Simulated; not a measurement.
Consider the substitution at a C–C bond: `FCOC(F)C(F)F` + NH₃ → `NC(F)OCF` + `FCF`.

Program: an electronic-structure code. Geometries: PBE0-D4/def2-TZVP. ΔE: electronic, gas phase. CCSD(T)/CBS is the MP2 limit (def2-TZVPP, def2-QZVPP) plus CCSD(T) − MP2 in def2-TZVPP, frozen cores. This one scheme is used for every species. DFT in def2-TZVPP. B3LYP here is the variant with VWN-RPA as its local correlation; programs differ in this. Each species was taken in one conformer, which may not be the lowest.

`FCOC(F)C(F)F`:

```xyz
12

F     1.999   -0.479   -1.372
C     1.761    0.497   -0.440
O     0.398    0.695   -0.288
C    -0.268   -0.313    0.372
F    -0.026   -0.234    1.719
C    -1.755   -0.095    0.145
F    -2.031   -0.274   -1.162
F    -2.446   -1.013    0.850
H     2.229    0.180    0.497
H     2.174    1.437   -0.805
H     0.035   -1.310    0.034
H    -2.070    0.908    0.449
```

NH₃:

```xyz
4

N     0.135    0.247   -0.012
H     0.623   -0.473   -0.531
H     0.042   -0.084    0.940
H    -0.799    0.309   -0.398
```

`NC(F)OCF`:

```xyz
11

N    -1.794    0.284   -0.564
C    -0.407    0.349   -0.428
F     0.043    1.613   -0.006
O    -0.036   -0.568    0.539
C     1.323   -0.723    0.713
F     1.869   -1.410   -0.347
H    -2.135    0.949   -1.242
H    -2.257    0.414    0.326
H     0.098    0.176   -1.383
H     1.839    0.239    0.778
H     1.457   -1.322    1.614
```

`FCF`:

```xyz
5

F    -0.408   -0.996   -0.746
C    -0.039    0.063    0.008
F     1.154   -0.211    0.582
H     0.075    0.935   -0.641
H    -0.782    0.210    0.796
```

```csv
level,ΔE (kJ/mol),difference from CCSD(T)/CBS
PBE-D4,-4.5,-7.4
r2SCAN-D4,-0.8,-3.7
PBE0-D4,-3.1,-6.0
B3LYP-D4,-4.1,-7.0
ωB97X-V,-1.1,-4.0
ωB97M-V,0.5,-2.4
B2PLYP,-4.1,-7.0
PBE,-6.1,-9.0
r2SCAN,-1.4,-4.3
HF/def2-TZVPP,-4.6,-7.5
MP2/def2-TZVPP,-0.8,-3.7
SCS-MP2/def2-TZVPP,-1.5,-4.4
CCSD(T)/def2-TZVPP,1.3,-1.6
HF/def2-QZVPP,-4.2,-7.1
MP2/def2-QZVPP,0.2,-2.7
MP2/CBS(def2),0.8,-2.1
CCSD(T)/CBS,2.9,0
```

Largest T1 diagnostic among the species: 0.012.

In def2-TZVPP, CCSD(T) changes the Hartree–Fock value by +5.8 kJ/mol (the triples alone add +0.2 kJ/mol) and MP2 changes it by +3.8 kJ/mol.

CCSD(T)/CBS has its own doubt, a few kJ/mol and more with outer-core shells, so smaller differences from it don't rank the levels.

Wall times of runs on species here (4 to 12 atoms): PBE0-D4/def2-TZVPP single point (4 runs), 0.45 to 2.3 s each on 2 to 4 threads, plus one NVIDIA H100 GPU for one of the runs; r2SCAN-D4/def2-TZVPP single point (4 runs), 0.9 to 3 s each on 2 to 4 threads, plus one NVIDIA H100 GPU for one of the runs; CCSD(T)/def2-TZVPP single point (4 runs), 1.6 s to 2.9 min each on 2 to 4 threads, plus one NVIDIA H100 GPU for one of the runs; CCSD(T)/def2-QZVPP single point (2 runs), 10 to 17 s each on 2 threads. They ran on AMD EPYC 7R13 or Intel Xeon Platinum 8488C (where recorded). Some hosts and some GPUs were shared, and the program was a development build.
